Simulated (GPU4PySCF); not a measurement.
Hf(Cp)2(Cl)2 (C10H10Cl2Hf), SMILES [Cl][Hf+2][Cl].c1cc[cH-]c1.c1cc[cH-]c1 (of its parts, which are bonded in the computed structure), neutral, multiplicity 1.

Coordinates come from a ωB97X-D3(BJ)/def2-TZVP optimisation. The multiplicity is an assumed one; no other spin state was optimised. The isomer is the one that the SMILES or the coordinates give; other isomers of the formula were not compared. The def2 effective core potentials stand for the cores of Hf; spin–orbit coupling is left out.

Two levels are set side by side: TDDFT-PBE/def2-SVPD (GPU4PySCF) and TDDFT-LC-ωPBE/def2-SVPD (GPU4PySCF). Vertical, same geometry. The lowest singlet is HOMO→LUMO 99 % with PBE and HOMO→LUMO 96 % with the other functional; states are paired by order. Differences are taken from unrounded values.

```json
[
 {"quantity": "lowest singlet excitation (eV)", "TDDFT-LC-ωPBE": "4.90", "TDDFT-PBE": "3.68", "TDDFT-PBE minus TDDFT-LC-ωPBE": "-1.22"},
 {"quantity": "lowest triplet excitation (TDA) (eV)", "TDDFT-LC-ωPBE": "4.45", "TDDFT-PBE": "3.46", "TDDFT-PBE minus TDDFT-LC-ωPBE": "-0.99"}
]
```

Functionals without exact exchange tend to place singlet excitations lower, as here. Differences between two approximate levels are no errors against the true value.
